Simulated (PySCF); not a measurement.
**Ionising AtF**

r²SCAN; At cc-pVDZ-PP with ECP60, F cc-pVDZ; scalar-relativistic core potentials (PySCF 2.14). Neutral (UKS): singlet (closed shell), Re = 2.054 Å, ωe = 570 cm⁻¹, De = 2.58 eV, HOMO -6.71 eV, LUMO -4.46 eV.

AtF⁺ (UKS): doublet (π ↑), Re = 1.994 Å, ωe = 641 cm⁻¹. The energies at the minima are -362.36082 hartree for AtF and -361.98681 for AtF⁺.

Work out the adiabatic ionisation energy, without and with harmonic zero-point energies (1 hartree = 27.2114 eV, 1 eV = 8065.5 cm⁻¹), and the change of the bond length.

At r²SCAN: 0.37401 hartree = 10.177 eV between the minima; the zero-point term (641.0 − 570.0)/2 cm⁻¹ = +0.004 eV makes it 10.182 eV. Re changes by -6.0 pm against the neutral. Minus the HOMO energy is 6.71 eV, -3.47 eV from the value between the minima; self-interaction puts the Kohn–Sham level too high, less so with exact exchange. The electron leaves a π orbital, and the shorter bond of the ion fits an antibonding orbital, or a change in how ionic the bond is.

Spin–orbit coupling is left out, which matters for elements this heavy, above all for dissociation energies. States were picked by a PBE0 search and need not be the measured ground states.
